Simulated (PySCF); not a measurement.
A series of related molecules.

All values: PBE0/pcSseg-1 (PySCF) at GFN2-xTB geometries, gas phase, one conformer each.

(1) Rank by the lowest Hirshfeld charge on any atom, lowest value first.
A. `C=N[Si@@H](NC)N(C)[SiH3]`
B. `C=N[Si@H](CNC)N(C)C`
C. `C=N[Si@](O)(NC)N(C)C`
D. `C=N[Si@H](NC)N(C)[SiH2]C`

(2) Rank by the highest Hirshfeld charge on any atom, lowest value first.
A. `C=N[Si@](O)(NC)N(C)C`
B. `C=N[Si@H](CNC)N(C)C`
C. `[Si@@H](NC)(N=C)N([SiH3])C`

(3) Rank by HOMO–LUMO gap, highest first.
A. `C=N[Si@H](CNC)N(C)C`
B. `CN[Si@H]1N=CCN1C`
C. `CN([SiH2]C)[Si@H](N=C)NC`
D. `C=N[Si@@H](NC)N(C)[SiH3]`

Results:

(1) C (-0.309 e), D (-0.274 e), A (-0.261 e), B (-0.223 e).

(2) B (+0.403 e), C (+0.422 e), A (+0.487 e).

(3) B (6.18 eV), D (5.74 eV), C (5.61 eV), A (5.32 eV).

All values together:

```json
{"SMILES": "C=N[Si@](O)(NC)N(C)C", "formula": "C4H13N3OSi", "μ (D)": "1.47", "HOMO (eV)": "-6.14", "LUMO (eV)": "-0.41", "lowest IAO charge (e)": "-0.796 (O)", "highest IAO charge (e)": "+1.477 (Si)", "lowest Hirshfeld charge (e)": "-0.309 (O)", "highest Hirshfeld charge (e)": "+0.487 (Si)"}
{"SMILES": "C=N[Si@@H](NC)N(C)[SiH3]", "formula": "C3H13N3Si2", "μ (D)": "0.51", "HOMO (eV)": "-6.50", "LUMO (eV)": "-0.76", "lowest IAO charge (e)": "-0.776 (N)", "highest IAO charge (e)": "+1.201 (Si)", "lowest Hirshfeld charge (e)": "-0.261 (N)", "highest Hirshfeld charge (e)": "+0.422 (Si)"}
{"SMILES": "C=N[Si@H](NC)N(C)[SiH2]C", "formula": "C4H15N3Si2", "μ (D)": "0.82", "HOMO (eV)": "-6.38", "LUMO (eV)": "-0.77", "lowest IAO charge (e)": "-0.799 (N)", "highest IAO charge (e)": "+1.210 (Si)", "lowest Hirshfeld charge (e)": "-0.274 (N)", "highest Hirshfeld charge (e)": "+0.421 (Si)"}
{"SMILES": "C=N[Si@H](CNC)N(C)C", "formula": "C5H15N3Si", "μ (D)": "0.36", "HOMO (eV)": "-6.12", "LUMO (eV)": "-0.80", "lowest IAO charge (e)": "-0.525 (N)", "highest IAO charge (e)": "+1.127 (Si)", "lowest Hirshfeld charge (e)": "-0.223 (N)", "highest Hirshfeld charge (e)": "+0.403 (Si)"}
{"SMILES": "CN[Si@H]1N=CCN1C", "formula": "C4H11N3Si", "μ (D)": "1.89", "HOMO (eV)": "-6.37", "LUMO (eV)": "-0.19", "lowest IAO charge (e)": "-0.674 (N)", "highest IAO charge (e)": "+1.197 (Si)", "lowest Hirshfeld charge (e)": "-0.278 (N)", "highest Hirshfeld charge (e)": "+0.425 (Si)"}
```

Conformers: `[CH2:1]=[N:2][Si@:3]([OH:4])([NH:5][CH3:6])[N:7]([CH3:8])[CH3:9]` with C1–N2–Si3–O4 20°, N2–Si3–O4–H -170°, N2–Si3–N5–C6 64°, N2–Si3–N7–C8 -158°; `[CH2:1]=[N:2][Si@@H:3]([NH:4][CH3:5])[N:6]([CH3:7])[SiH3:8]` with C1–N2–Si3–N4 168°, N2–Si3–N4–C5 -178°, N2–Si3–N6–C7 -77°; `[CH2:1]=[N:2][Si@H:3]([NH:4][CH3:5])[N:6]([CH3:7])[SiH2:8][CH3:9]` with C1–N2–Si3–N4 -123°, N2–Si3–N4–C5 180°, N2–Si3–N6–C7 156°, Si3–N6–Si8–C9 -28°; `[CH2:1]=[N:2][Si@H:3]([CH2:4][NH:5][CH3:6])[N:7]([CH3:8])[CH3:9]` with C1–N2–Si3–C4 -99°, N2–Si3–C4–N5 54°, Si3–C4–N5–C6 -179°, N2–Si3–N7–C8 157°; `[CH3:1][NH:2][Si@H:3]1[N:4]=[CH:5][CH2:6][N:7]1[CH3:8]` with C1–N2–Si3–N4 90°, N2–Si3–N4–C5 120°, N4–C5–C6–N7 -8°, C5–C6–N7–C8 175°, N2–Si3–N7–C6 -135°.

Cost: 5 timed runs behind this (PBE0/pcSseg-1 NMR shielding; inputs of 19 to 24 atoms) took 63 s to 2.2 min of wall time each (median 1.7 min), on one thread of Arm Neoverse N1. The hosts were shared, so the times are rough.
